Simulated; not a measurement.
The numbers below are computed, except where a source is named.
Task: Ionisation ladder of uranium, from U LXVII to U LXXXVIII. Each ion is in the ground configuration listed by NIST, and IE = E(next ion) - E(this ion). Code: a radial shooting solver on a logarithmic mesh with Libxc functionals. Model: Dirac Kohn-Sham, relativistic LDA (MacDonald-Vosko exchange, VWN5 correlation), spin-unpolarised, spherical densities, finite nucleus; open shells fill j = l - 1/2 first; Fermi nuclear charge, rms radius 5.8571 fm.

| species | configuration | IE, Delta-SCF (eV) | -e(HOMO) (eV) | HOMO | <r> HOMO (bohr) |
|---|---|---|---|---|---|
| U LXVII | [Ar] 3d8 | 7729.6 | 7643.0 | 3d5/2 | 0.134 |
| U LXVIII | [Ar] 3d7 | 7903.7 | 7816.4 | 3d5/2 | 0.133 |
| U LXIX | [Ar] 3d6 | 8079.2 | 7991.2 | 3d5/2 | 0.132 |
| U LXX | [Ar] 3d5 | 8256.1 | 8167.4 | 3d5/2 | 0.132 |
| U LXXI | [Ar] 3d4 | 8647.0 | 8554.5 | 3d3/2 | 0.126 |
| U LXXII | [Ar] 3d3 | 8832.9 | 8739.7 | 3d3/2 | 0.126 |
| U LXXIII | [Ar] 3d2 | 9020.3 | 8926.4 | 3d3/2 | 0.125 |
| U LXXIV | [Ar] 3d1 | 9209.0 | 9114.5 | 3d3/2 | 0.124 |
| U LXXV | [Ar] | ? | 9632.7 | 3p3/2 | 0.145 |
| U LXXVI | [Ne] 3s2 3p5 | 9874.8 | 9794.0 | 3p3/2 | 0.144 |
| U LXXVII | [Ne] 3s2 3p4 | ? | 9955.7 | 3p3/2 | 0.144 |
| U LXXVIII | [Ne] 3s2 3p3 | 10198.9 | 10117.8 | 3p3/2 | 0.143 |
| U LXXIX | [Ne] 3s2 3p2 | 11426.4 | 11335.5 | 3p1/2 | 0.128 |
| U LXXX | [Ne] 3s2 3p1 | 11608.2 | 11517.4 | 3p1/2 | 0.128 |
| U LXXXI | [Ne] 3s2 | ? | 11914.2 | 3s1/2 | 0.137 |
| U LXXXII | [Ne] 3s1 | ? | 12078.3 | 3s1/2 | 0.136 |
| U LXXXIII | [Ne] | 25246 | 25029 | 2p3/2 | 0.0550 |
| U LXXXIV | [He] 2s2 2p5 | 25681 | 25463 | 2p3/2 | 0.0547 |
| U LXXXV | [He] 2s2 2p4 | 26117 | 25898 | 2p3/2 | 0.0545 |
| U LXXXVI | [He] 2s2 2p3 | 26554 | 26335 | 2p3/2 | 0.0542 |
| U LXXXVII | [He] 2s2 2p2 | 31104 | 30834 | 2p1/2 | 0.0444 |
| U LXXXVIII | [He] 2s2 2p1 | 31642 | 31373 | 2p1/2 | 0.0442 |

Estimate the withheld Delta-SCF values.

Result: U LXXV: 9713.3 eV (NIST 9720); U LXXVII: 10036.7 eV (NIST 10040); U LXXXI: 11996.6 eV (NIST 11990); U LXXXII: 12156.5 eV (NIST 12160).

Beside tabulated values, note that spin-unpolarised runs miss the spin-polarisation part of the exchange energy of open shells.

Run times: 23 timed runs behind this took 0.02 to 0.07 s of wall time each (median 0.06 s), on one thread (processor not recorded).
